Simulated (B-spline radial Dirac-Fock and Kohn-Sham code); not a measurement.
The computed values come from a radial finite-basis atomic code: Dirac-Fock energy differences between relaxed states, corrected for Breit and QED terms. Free neutral atoms.

Q: Order these X-ray lines by photon energy, lowest first.
A. Po Lγ6
B. Nb Kβ2''
C. Sr Kβ2''
D. Ra Lβ4
E. Mo Kα2
F. I Kβ1

A: D (14748.6 eV), C (16084.5 eV), A (16204.4 eV), E (17372.9 eV), B (18949.2 eV), F (32290.4 eV).
